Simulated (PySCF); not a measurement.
PySCF input (TPSSh/def2-TZVPD):

```python
from pyscf import gto, scf, dft

mol = gto.M(
    atom='''
    C     0.55798013   -0.80249177    0.02841444
    C    -0.70200109   -0.40341838    0.06593373
    F    -1.74277738   -1.28535688    0.18411089
    F    -1.29708299    0.83279059    0.00825950
    Cl    1.66016877    0.66520926   -0.13514250
    ''',
    basis='def2-tzvpd',
    charge=-1,
    spin=0,
    verbose=4,
)

mf = dft.RKS(mol, xc='tpssh').density_fit(auxbasis='def2-universal-jkfit')
mf.grids.level = 3
mf.conv_tol = 1e-9
mf.max_cycle = 100
mf.max_memory = 1500
mf.kernel()
if not mf.converged:
    mf = mf.newton()
    mf.kernel(mf.make_rdm1())
mf.analyze()
```

Output:

```
PySCF version 2.14.0

[INPUT] verbose = 4
[INPUT] num. atoms = 5
[INPUT] num. electrons = 48
[INPUT] charge = -1
[INPUT] spin (= nelec alpha-beta = 2S) = 0
[INPUT] symmetry False subgroup None
[INPUT] Mole.unit = angstrom
[INPUT] Symbol           X                Y                Z      unit          X                Y                Z       unit  Magmom
[INPUT]  1 C      0.557980130000  -0.802491770000   0.028414440000 AA    1.054429628649  -1.516489662517   0.053695509583 Bohr   0.0
[INPUT]  2 C     -0.702001090000  -0.403418380000   0.065933730000 AA   -1.326589799246  -0.762350251816   0.124596692071 Bohr   0.0
[INPUT]  3 F     -1.742777380000  -1.285356880000   0.184110890000 AA   -3.293371944287  -2.428972475525   0.347919158650 Bohr   0.0
[INPUT]  4 F     -1.297082990000   0.832790590000   0.008259500000 AA   -2.451131611932   1.573746134215   0.015608192926 Bohr   0.0
[INPUT]  5 Cl     1.660168770000   0.665209260000  -0.135142500000 AA    3.137264295856   1.257063316925  -0.255382312789 Bohr   0.0

nuclear repulsion = 197.43126021954
number of shells = 70
number of NR pGTOs = 286
number of NR cGTOs = 200
basis = def2-tzvpd
ecp = {}

******** <class 'pyscf.df.df_jk.DFRKS'> ********
method = DFRKS
initial guess = minao
damping factor = 0
level_shift factor = 0
DIIS = <class 'pyscf.scf.diis.CDIIS'>
diis_start_cycle = 1
diis_space = 8
diis_damp = 0
SCF conv_tol = 1e-09
SCF conv_tol_grad = None
SCF max_cycles = 100
direct_scf = False
XC library pyscf.dft.libxc version 7.1.2
    S. Lehtola, C. Steigemann, M. J. T. Oliveira, and M. A. L. Marques,  SoftwareX 7, 1–5 (2018)
XC functionals = tpssh
    V. N. Staroverov, G. E. Scuseria, J. Tao, and J. P. Perdew,  J. Chem. Phys. 119, 12129 (2003)
radial grids:
    Treutler-Ahlrichs [JCP 102, 346 (1995); DOI:10.1063/1.469408] (M4) radial grids

becke partition: Becke, JCP 88, 2547 (1988); DOI:10.1063/1.454033
pruning grids: <function nwchem_prune>
grids dens level: 3
symmetrized grids: False
atomic radii adjust function: <function treutler_atomic_radii_adjust>
small_rho_cutoff = 0
Set gradient conv threshold to 3.16228e-05
Initial guess from minao.
tot grids = 75640
******** <class 'pyscf.df.df.DF'> ********
auxbasis = def2-universal-jkfit
init E= -736.6196954458
  HOMO = -0.255056047380491  LUMO = -0.0720022503317068  gap/eV = 4.98115
cycle= 1 E= -736.104300195668  delta_E= 0.515  |g|= 0.713  |ddm|= 2.05
  HOMO = 0.0758378812986891  LUMO = 0.149704853690751  gap/eV = 2.01002
cycle= 2 E= -735.934555280002  delta_E= 0.17  |g|= 1.17  |ddm|= 3.56
  HOMO = -0.00687181263558445  LUMO = 0.141361870265174  gap/eV = 4.03364
[...]
cycle= 11 E= -736.203675419933  delta_E= -7.64e-10  |g|= 1.11e-05  |ddm|= 6.23e-05
  HOMO = -0.0124647319409028  LUMO = 0.138116049845388  gap/eV = 4.09751
Extra cycle  E= -736.203675419897  delta_E= 3.57e-11  |g|= 1.81e-05  |ddm|= 3.57e-05
converged SCF energy = -736.203675419897
**** SCF Summaries ****
Total Energy =                        -736.203675419896854
Nuclear Repulsion Energy =             197.431260219540462
One-electron Energy =                -1419.521697003075133
Two-electron Energy =                  485.886761363637731
Two-electron Coulomb Energy =          546.092770878019223
DFT Exchange-Correlation Energy =      -60.206009514381478
HOMO-LUMO gap [eV] =                     4.097511780380157
**** MO energy ****
MO #1   energy= -101.174859845558  occ= 2
MO #2   energy= -24.4374125257779  occ= 2
MO #3   energy= -24.4368334411465  occ= 2
MO #4   energy= -10.0485809698013  occ= 2
MO #5   energy= -9.92471253774217  occ= 2
MO #6   energy= -9.17513641063084  occ= 2
MO #7   energy= -6.92234088656614  occ= 2
MO #8   energy= -6.91476073202257  occ= 2
MO #9   energy= -6.91407649962922  occ= 2
MO #10  energy= -1.04597876477943  occ= 2
MO #11  energy= -0.991062851090758 occ= 2
MO #12  energy= -0.619945361782712 occ= 2
MO #13  energy= -0.512197523691228 occ= 2
MO #14  energy= -0.393244423179828 occ= 2
MO #15  energy= -0.342912437915471 occ= 2
MO #16  energy= -0.290574132044575 occ= 2
MO #17  energy= -0.257381487776514 occ= 2
MO #18  energy= -0.22491123776918  occ= 2
MO #19  energy= -0.206223959329327 occ= 2
MO #20  energy= -0.194634208861445 occ= 2
MO #21  energy= -0.132224753733153 occ= 2
MO #22  energy= -0.120282946513681 occ= 2
MO #23  energy= -0.0262591049250479 occ= 2
MO #24  energy= -0.0124647319409028 occ= 2
MO #25  energy= 0.138116049845388  occ= 0
MO #26  energy= 0.149166036908307  occ= 0
MO #27  energy= 0.170500091691369  occ= 0
MO #28  energy= 0.181054017686416  occ= 0
MO #29  energy= 0.191854395882618  occ= 0
MO #30  energy= 0.202538866269874  occ= 0
MO #31  energy= 0.212814346218169  occ= 0
MO #32  energy= 0.216657202027897  occ= 0
MO #33  energy= 0.222843761873189  occ= 0
MO #34  energy= 0.247233608000726  occ= 0
MO #35  energy= 0.257614588801421  occ= 0
MO #36  energy= 0.263340251516565  occ= 0
MO #37  energy= 0.271021448308986  occ= 0
MO #38  energy= 0.305159350843895  occ= 0
MO #39  energy= 0.323026150663614  occ= 0
MO #40  energy= 0.3580781812082    occ= 0
MO #41  energy= 0.366501052781268  occ= 0
MO #42  energy= 0.370670580564286  occ= 0
MO #43  energy= 0.380876940497364  occ= 0
MO #44  energy= 0.387653040414839  occ= 0
MO #45  energy= 0.41020523834752   occ= 0
MO #46  energy= 0.41365283633728   occ= 0
MO #47  energy= 0.425653115685048  occ= 0
MO #48  energy= 0.433562312983744  occ= 0
MO #49  energy= 0.448320649369563  occ= 0
MO #50  energy= 0.464309532890794  occ= 0
MO #51  energy= 0.473804641091512  occ= 0
MO #52  energy= 0.492809612693744  occ= 0
MO #53  energy= 0.508632496535599  occ= 0
MO #54  energy= 0.519335732903485  occ= 0
MO #55  energy= 0.543552318803156  occ= 0
MO #56  energy= 0.560206660529525  occ= 0
MO #57  energy= 0.563902910795617  occ= 0
MO #58  energy= 0.574255465896671  occ= 0
MO #59  energy= 0.598407880968144  occ= 0
MO #60  energy= 0.607321797613466  occ= 0
MO #61  energy= 0.618886980177993  occ= 0
MO #62  energy= 0.665670235810289  occ= 0
MO #63  energy= 0.667527891101134  occ= 0
MO #64  energy= 0.705962662418162  occ= 0
MO #65  energy= 0.718191086435189  occ= 0
MO #66  energy= 0.738773687764014  occ= 0
MO #67  energy= 0.760320751649347  occ= 0
MO #68  energy= 0.7689899248398    occ= 0
MO #69  energy= 0.774693540278279  occ= 0
MO #70  energy= 0.782145258186307  occ= 0
MO #71  energy= 0.784561749160653  occ= 0
MO #72  energy= 0.804430592906692  occ= 0
MO #73  energy= 0.822961000293637  occ= 0
MO #74  energy= 0.831551299493189  occ= 0
MO #75  energy= 0.852576242482823  occ= 0
MO #76  energy= 0.855066874660551  occ= 0
MO #77  energy= 0.856673375079127  occ= 0
MO #78  energy= 0.878281584775791  occ= 0
MO #79  energy= 0.896633989481508  occ= 0
MO #80  energy= 0.947479257535801  occ= 0
MO #81  energy= 0.963959589798632  occ= 0
MO #82  energy= 0.97829542006414   occ= 0
MO #83  energy= 0.992320902172883  occ= 0
MO #84  energy= 1.01041092459165   occ= 0
MO #85  energy= 1.0365924652695    occ= 0
MO #86  energy= 1.05568881800135   occ= 0
MO #87  energy= 1.12158626496201   occ= 0
MO #88  energy= 1.1755701224449    occ= 0
MO #89  energy= 1.18136759028034   occ= 0
MO #90  energy= 1.19948519682614   occ= 0
MO #91  energy= 1.2133894413137    occ= 0
MO #92  energy= 1.23516160965435   occ= 0
MO #93  energy= 1.30125055793773   occ= 0
MO #94  energy= 1.37419462577802   occ= 0
MO #95  energy= 1.42233952383878   occ= 0
MO #96  energy= 1.42271164274139   occ= 0
MO #97  energy= 1.44408097704692   occ= 0
MO #98  energy= 1.45431997218025   occ= 0
MO #99  energy= 1.49290701653481   occ= 0
MO #100 energy= 1.52881274691603   occ= 0
MO #101 energy= 1.56359837841088   occ= 0
MO #102 energy= 1.63264436555997   occ= 0
MO #103 energy= 1.74513466846379   occ= 0
MO #104 energy= 1.82744079422793   occ= 0
MO #105 energy= 1.90106069882269   occ= 0
MO #106 energy= 1.9553039683793    occ= 0
MO #107 energy= 2.05828470604711   occ= 0
```
